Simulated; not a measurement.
Someone proposes this structure and relaxes it. CuS, multiplicity 2.

```xyz
2

Cu     0.0237     0.0443    -1.0553
S     -0.0237    -0.0443     1.0553
```
Charge 0, spin multiplicity 2.

Task: Does this structure survive relaxation with r2SCAN/def2-TZVP, unrestricted, and what comes out?

Result: After 4 energy evaluations the energy has fallen by 0.64 kcal/mol and the intended bonds are there. The end point (C∞v): minimum.

Final geometry:
Bonds (Å): Cu1–S2 2.047.

No other multiplicity that converged ends lower. At the end point <S²> = 0.76. Bonds are judged by distance (1.2 times the sum of covalent radii, 1.32 for bridging hydrogen, 1.5 where pieces are held stiffly; atoms across a flat four-ring of two O, N, S or halogen bridges, and doubly bridged s-block atoms, are not joined).
